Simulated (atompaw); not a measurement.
## Cutoff test, scandium (Sc), PAW (atompaw)

```
Element                 : scandium (Sc)
Generator               : atompaw 4.2.0.5
Type                    : PAW
Functional              : PBEsol
Relativity              : scalar-relativistic
Frozen core             : [Ar]
Valence charge          : 3
Reference configuration : 3d1 4s1 4p0 (charge +1)
Partial waves           : 4s (bound): rc 3.00 bohr; 4s channel at 0.35 Ry: rc 3.00 bohr; 4p (bound, empty): rc 3.00 bohr; 4p channel at 1.85 Ry: rc 3.00 bohr; 3d (bound): rc 3.00 bohr; 3d channel at 0.7 Ry: rc 3.00 bohr
Local potential         : troulliermartins scheme with l = 3 at 0.5 Ry, radius 1.95 bohr
Core correction         : smooth core density matched at 1.85 bohr
Augmentation charge     : besselshape compensation charge, radius 2.20 bohr; PAW radius 3.00 bohr; waves and projectors: custom polynom gramschmidtortho
```

The pseudo-atom Hamiltonian at the reference potential is diagonalised in spherical Bessel functions j_l(qr) that vanish at 20 bohr, with q² up to the cutoff. All-electron valence levels (Ry): 4s -0.7145, 4p -0.4631, 3d -0.7335.

Problem. How do the lowest levels (Ry) of each channel move with the cutoff, and are there ghosts?

Solution.

| cutoff (Ry) | s #1 | s #2 | s #3 | p #1 | p #2 | d #1 | f #1 | f #2 | Σ f·Δε (mRy) |
| --- | --- | --- | --- | --- | --- | --- | --- | --- | --- |
| 8 | -13.2150 | -0.7144 | -0.2161 | -0.4630 | -0.1480 | -0.7277 | -0.0671 | 0.0279 | 5.9 |
| 10 | -16.5734 | -0.7145 | -0.2161 | -0.4632 | -0.1614 | -0.7327 | -0.0671 | 0.0279 | 0.9 |
| 12 | -17.9376 | -0.7145 | -0.2162 | -1.4347 | -0.4630 | -0.7328 | -0.0671 | 0.0278 | 0.7 |
| 15 | -18.4166 | -0.7145 | -0.2162 | -2.4221 | -0.4631 | -0.7330 | -0.0671 | 0.0278 | 0.5 |
| 400 | -18.7571 | -0.7145 | -0.2162 | -3.0269 | -0.4631 | -0.7335 | -0.0671 | 0.0278 | 0.0 |

Result: ghost states, extra bound levels that the all-electron valence spectrum of the same l lacks: s at -255.2 eV, p at -41.2 eV (a true bound ghost makes a file unfit for plane-wave use); 10 mRy is reached at 8 Ry and 1 mRy at 10 Ry.

Timing: the atompaw run behind this took 3.6 s of wall time on one thread (processor not recorded).
